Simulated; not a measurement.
All-electron atom: Re12+ in [Kr] 4d10 4f13 5s2 5p2 (the NIST ground configuration). Method: scalar-relativistic Kohn-Sham, SCAN, spin-polarised, spherical densities, finite nucleus; open shells are filled with parallel spins first (spin-orbit coupling, left out, can overturn this in heavy ions); meta-GGA in the generalised Kohn-Sham scheme; Fermi nuclear charge, rms radius 5.3698 fm; computed with a radial shooting solver on a logarithmic mesh with Libxc functionals.

Local quantities along the radius. ELF = 1/(1 + alpha^2) is the electron localisation function; alpha = (tau - tau_W)/tau_unif compares the Pauli kinetic energy density with that of the uniform gas (summed over spins); -r V(r) is the screened charge that the Kohn-Sham potential of spin up presents (atomic units). tau is taken from the large components.

r (bohr)    ELF    alpha  -r V(r)
0.001329  0.999  0.02473    74.45
0.001745  0.999  0.02714    74.26
0.00229   0.999  0.03092    74.01
0.00303   0.999  0.03708    73.67
0.003977  0.998  0.04689    73.24
0.005221  0.996  0.06366    72.69
0.006853  0.991  0.09439    71.98
0.009067  0.976   0.1581    71.05
0.0119    0.921   0.2930    69.94
0.01562   0.742   0.5900    68.59
0.02067   0.439    1.131    66.83
0.02713   0.332    1.418    64.43
0.03561   0.489    1.022    61.72
0.04674   0.706   0.6450    58.87
0.06185   0.716   0.6294    55.20
0.08118   0.468    1.067    50.79
0.1066    0.359    1.336    46.30
0.141     0.629   0.7679    41.48
0.1851    0.706   0.6457    36.27
0.2429    0.360    1.335    30.98
0.3188    0.372    1.300    25.74
0.4218    0.699   0.6555    21.32
0.5537    0.641   0.7485    17.35
0.7268    0.388    1.257    15.21
0.9616    0.354    1.351    13.45
1.262     0.413    1.191    13.02
1.657     0.194    2.036    12.03
2.175     0.012    9.066    12.13
2.877     0.000    123.6    12.04

On this mesh the ELF has minima near r = 0.027, 0.11, 0.28, 0.83 bohr, which separate the shells, and maxima near 0.054 (0.74), 0.16 (0.72), 0.48 (0.71), 1.3 (0.41).

The calculation behind this took 0.23 s (wall time) on one thread (processor not recorded).
